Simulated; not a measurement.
Kinetic energies: the exact non-interacting value of the Kohn-Sham orbitals and orbital-free approximations, in hartree. Species: Ir4+ [Xe] 4f14 5d5; Hf4+ [Xe] 4f14; Am2+ [Rn] 5f7. Method: non-relativistic Kohn-Sham, LDA (Slater exchange, Perdew-Wang correlation), spin-polarised, spherical densities, point nucleus; computed with a radial shooting solver on a logarithmic mesh with Libxc functionals. Every spin shell is full or empty, so the densities are truly spherical. Functionals are evaluated on that one density, not self-consistently.

| functional | Ir4+ | Hf4+ | Am2+ |
|---|---|---|---|
| exact | 16792.4 | 14309.3 | 27681.9 |
| Thomas-Fermi | 16003 | 13618 | 26477 |
| TF + vW | 22026 | 18870 | 35720 |
| TF + vW/9 | 16673 | 14201 | 27504 |
| TF + vW/5 | 17208 | 14668 | 28326 |
| LC94 | 16791 | 14303 | 27693 |
| revAPBEK | 16820 | 14329 | 27732 |
| Perdew 92 | 16674 | 14202 | 27506 |
| Thakkar | 16659 | 14194 | 27456 |
| Pearson | 16646 | 14177 | 27467 |
| LKT | 19500 | 16673 | 31811 |
| PG1 | 18903 | 16152 | 30895 |
| DePristo-Kress | 16756 | 14274 | 27629 |

Time and hardware: 3 timed runs behind this needed 0.29 to 0.33 s of wall time each, on one thread (processor not recorded).
